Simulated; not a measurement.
Reactions of `N=C=[CH][GaH2]`.

Gas-phase electronic energies from the program, PBE0-D4/def2-TZVP geometries. CBS: MP2 limit from def2 TZ/QZ plus the TZ coupled-cluster correction, frozen cores. This one scheme is used for every species. DFT in def2-TZVPP. For Br, Ga, Se outer-core shells are correlated without core-valence functions, which leaves a few kJ/mol of doubt a bond. Scalar relativity is left out up to krypton. One conformer a species, not always the lowest. Close contacts that the SMILES don't draw, and that count in the energies: H···Ga 2.00 Å in `CB/N=[CH]\[GaH2]`.

```csv
reaction,CCSD(T)/CBS(def2) (eV)
`N=C=[CH][GaH2]` + NH₃ → `[NH2][GaH2]` + `C=C=N`,-0.14
`N=C=[CH][GaH2]` + `C=NBC` → `CB/N=[CH]\[GaH2]` + `C=C=N`,1.01
`N=C=[CH][GaH2]` + H₂S → `[SH][GaH2]` + `C=C=N`,-0.65
`N=C=[CH][GaH2]` + HBr → `N=C=CBr` + `[GaH3]`,?
`N=C=[CH][GaH2]` + `C[SeH]` → `C[Se][GaH2]` + `C=C=N`,?
`N=C=[CH][GaH2]` + `BC` → `C[BH][GaH2]` + `C=C=N`,0.58
`N=C=[CH][GaH2]` + `C[SiH2]O` → `C[SiH](O)[GaH2]` + `C=C=N`,0.44
`N=C=[CH][GaH2]` + H₂O → `N=C=CO` + `[GaH3]`,1.71
```

(1) Fill in the missing values. (Estimate.)

Largest T1 diagnostic: 0.015, for `N=C=[CH][GaH2]`.

Answers

(1) Computed: `N=C=[CH][GaH2]` + HBr → `N=C=CBr` + `[GaH3]`: +1.27 eV; `N=C=[CH][GaH2]` + `C[SeH]` → `C[Se][GaH2]` + `C=C=N`: -0.78 eV.

Wall-clock times of runs on species here (2 to 12 atoms): PBE0-D4/def2-TZVPP single point (19 runs), 0.2 to 6.5 s each; PBE0-D4/def2-TZVP vibrational analysis (19 runs), 0.8 s to 4.6 min each. They ran on 2 to 4 threads of various AMD EPYC, Arm Neoverse and Intel Xeon processors (where recorded). Some hosts were shared, and the program was a development build.
